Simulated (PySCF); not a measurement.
`C(=C)(C)C1=CC=C(C)C1`, C9H12

Geometry:
```
atom   x (Å)   y (Å)   z (Å)
  C1  -2.165  -0.353   1.558
  C2  -1.828  -0.112   0.289
  C3  -2.882   0.044  -0.770
  C4  -0.451   0.012  -0.139
  C5   0.014   0.254  -1.389
  C6   1.452   0.299  -1.378
  C7   1.905   0.088  -0.129
  C8   3.311   0.046   0.352
  C9   0.731  -0.115   0.782
 H10  -1.434  -0.470   2.339
 H11  -3.195  -0.442   1.857
 H12  -3.875  -0.063  -0.342
 H13  -2.752  -0.709  -1.545
 H14  -2.806   1.025  -1.237
 H15  -0.573   0.395  -2.279
 H16   2.054   0.477  -2.252
 H17   3.478   0.807   1.115
 H18   3.534  -0.923   0.800
 H19   4.002   0.218  -0.469
 H20   0.763  -1.095   1.261
 H21   0.707   0.636   1.573
```

Computed, not measured: GIAO HF/pcSseg-1 magnetisability, rotational g tensor and spin-rotation constants, non-relativistic, gas phase (PySCF). Geometry: GFN2-xTB.

How diamagnetic is it, and how anisotropic?

Isotropic -1405 × 10⁻³⁰ J/T², or -84.6 × 10⁻⁶ cm³/mol; principal values -1768, -1269, -1179 × 10⁻³⁰ J/T², anisotropy 550 × 10⁻³⁰ J/T² (root of half the summed squared differences of the principal values). The susceptibility is in cgs units.

Split it along the inertial axes a, b, c into diamagnetic and paramagnetic parts about the centre of mass, with the quadrupole moment.


| axis | χ (10⁻⁶ cm³/mol) | diamagnetic (10⁻⁶ cm³/mol) | paramagnetic (10⁻⁶ cm³/mol) | summed x² of all electrons (Å²) | quadrupole Θ (D Å) |
| --- | --- | --- | --- | --- | --- |
| a | -75.4 | -447.2 | 371.8 | 303.5 | +3.11 |
| b | -72.1 | -1360.7 | 1288.6 | 88.2 | +4.33 |
| c | -106.5 | -1661.8 | 1555.3 | 17.2 | -7.45 |

Anisotropies 2χaa − χbb − χcc = +27.8 and 2χbb − χaa − χcc = +37.7 × 10⁻⁶ cm³/mol. Θ is traceless in Buckingham's convention.

And the rotational g tensor?


```
axis  rotational constant (GHz)        g  nuclear part  electronic part
   a                     3.9359  -0.0450        0.6425          -0.6875
   b                     1.0071  -0.0134        0.5963          -0.6097
   c                     0.8140  +0.0050        0.5998          -0.5948
```
Asymmetric top; isotopes 12C, 1H; no vibrational averaging.

Time and hardware: the PySCF run behind this (21 atoms in its input) took 18 s of wall time on one thread of AMD EPYC 9R45, with a peak memory of 0.97 GiB. The host was shared, so the time is rough.
